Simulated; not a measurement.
A made-up structure of C2H3SSi (charge -1), singlet:

C1  (0.073, -0.133, -0.076)
Si2  (-1.030, 1.177, -0.157)
C3  (1.671, -0.886, 0.072)
S4  (0.152, -2.137, -0.579)
H5  (-2.342, 1.025, -0.680)
H6  (-0.678, 2.462, 0.334)
H7  (1.927, -1.241, 1.078)
(Å)

It is relaxed with PBE-D4/def2-SVPD and then PBE0-D4/def2-TZVPD. Atoms count as bonded within 1.22 times the sum of their covalent radii (H–H: 0.88 Å). The end point is not checked to be a true minimum.

(1) Does its bonding change? (A judgement: the text doesn't fix the answer.)

Answers

(1) By the calculation: No: no bond forms or breaks.

Where it ends: The first stage lowers the energy by 2.72 eV in 18 steps. It ends as C₂H₃SSi ([SiH2][C]1[CH][S]1), total charge -1:
C1  (0.050, -0.221, 0.075)
Si2  (-1.375, 0.977, 0.353)
C3  (1.162, -0.852, 0.238)
S4  (0.066, -2.060, -0.531)
H5  (-1.809, 1.051, -1.108)
H6  (-0.486, 2.228, 0.340)
H7  (2.165, -0.855, 0.624)
(Å)

Labels in which every atom is bracketed show which atoms are joined, not bond orders.

For scale, one of the runs: PBE0-D4/def2-TZVPD relaxation, 190 basis functions, launched by `dft run in.yaml --threads 2 --pin off --events-out ev --progress --plain --max-ram 4352MiB`. Hardware: 2 CPU threads of an Intel Xeon 6975P-C, shared host. Wall time about 41 s.
